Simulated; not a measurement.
# Cost against result

The pair of K⁺ (SMILES [K+], atom 1) and CO₂ (SMILES O=C=O, atoms 2–4), both closed shells, in one local arrangement (a lower one may exist), relaxed at PBE0-D4/def2-TZVP:

```xyz
4
angstrom
K -0.0849 -0.1048 -2.8877
O -0.0058 -0.0072 -0.1966
C 0.0285 0.0352 0.9706
O 0.0621 0.0767 2.1137
```

Interaction energies are counterpoise-corrected; the time is that of the whole pair.

Program: an electronic-structure code. Basis: as named in each row. Cores are frozen in the correlated methods. The outer core shell of Li, Na, Mg and K is correlated. The def2 sets are not built for correlating such inner shells, so the correlated values are less sure here. B3LYP uses VWN-RPA correlation. Extrapolation: Hartree–Fock as exp(−7.88 √X), correlation as X^−2.97.

Times are rough, for one single point on 2 threads of a shared host (Arm Neoverse V1).

The estimate by CCSD(T) at an estimated basis limit (MP2 extrapolated from triple and quadruple zeta, plus CCSD(T) − MP2 in triple zeta) is -38.1 kJ/mol.

| method | basis | time (s) | interaction energy (kJ/mol) | method less estimate |
| --- | --- | --- | --- | --- |
| HF | STO-3G | under 1 | -44.5 | -6.5 |
| PBE-D4 | STO-3G | under 1 | -49.2 | -11.2 |
| SPW92 | def2-SVP | under 1 | -47.0 | -8.9 |
| PBE-D4 | def2-SVP | under 1 | -41.9 | -3.8 |
| PBE0-D4 | def2-SVP | under 1 | -42.6 | -4.6 |
| B3LYP-D4 | 6-31G | 1 | -51.2 | -13.2 |
| CCSD(T) | def2-SVP | 1 | -39.8 | -1.7 |
| PBE-D4 | def2-TZVPPD | 2 | -37.6 | 0.5 |
| revPBE-D4 | def2-TZVPPD | 2 | -35.1 | 2.9 |
| BLYP-D4 | def2-TZVPPD | 2 | -38.3 | -0.3 |
| HSE06-D4 | def2-TZVPPD | 2 | -37.9 | 0.2 |
| PBE0-D4 | def2-TZVPPD | 3 | -37.9 | 0.2 |
| B3LYP-D4 | def2-TZVPPD | 3 | -39.5 | -1.4 |
| r2SCAN-D4 | def2-TZVPPD | 4 | -36.4 | 1.7 |
| B2PLYP | def2-TZVPPD | 4 | -36.4 | 1.6 |
| wB97M-V | def2-SVP | 5 | -43.9 | -5.8 |
| MP2 | def2-QZVPPD | 6 | -37.1 | 0.9 |
| wB97X-V | def2-TZVPPD | 7 | -38.0 | 0.1 |
| B97M-V | def2-TZVPPD | 8 | -37.3 | 0.7 |
| wB97M-V | def2-TZVPPD | 8 | -38.0 | 0.0 |
| CCSD(T) | def2-TZVPPD | 24 | -35.9 | 2.2 |

The T1 diagnostic stays at or below 0.019.
